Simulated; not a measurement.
Reactions of BH$_{4}$NOTe, SMILES `NB(O)[TeH]`.

Isolated molecules relaxed with PBE0-D4/def2-TZVP; ΔE leaves out vibrations. CCSD(T)/CBS adds triple-zeta CCSD(T) − MP2 to the extrapolated MP2 energy (def2 sets, frozen cores). This one scheme is used for every species. def2 core potentials past Kr. For Te, Zr outer-core shells are correlated without core-valence functions, which leaves a few kJ/mol of doubt a bond. One conformer a species, not always the lowest.

**Question.** Order these by ΔE at CCSD(T)/CBS, lowest first. (Best estimate.)
A. `NB(O)[TeH]` + `N=C(O)[SiH3]` → `NB(O)O` + `N=C([SiH3])[TeH]`
B. `NB(O)[TeH]` + `C=NC` → `C=NC[TeH]` + `NBO`
C. `NB(O)[TeH]` + `[F][Zr]([SH])([SH])[SH]` → `NB(F)[TeH]` + `[OH][Zr]([SH])([SH])[SH]`

**Answer.** A (-68.7 kJ/mol), C (+13.2 kJ/mol), B (+59.9 kJ/mol).

Largest T1 diagnostic: 0.018, for `[F][Zr]([SH])([SH])[SH]`.

Wall-clock times of runs on species here: PBE0-D4/def2-TZVP vibrational analysis (8 runs), 58 s to 2.7 min each. They ran on 2 to 4 threads of various AMD EPYC, Arm Neoverse and Intel Xeon processors (where recorded). Some shared hosts; development build.
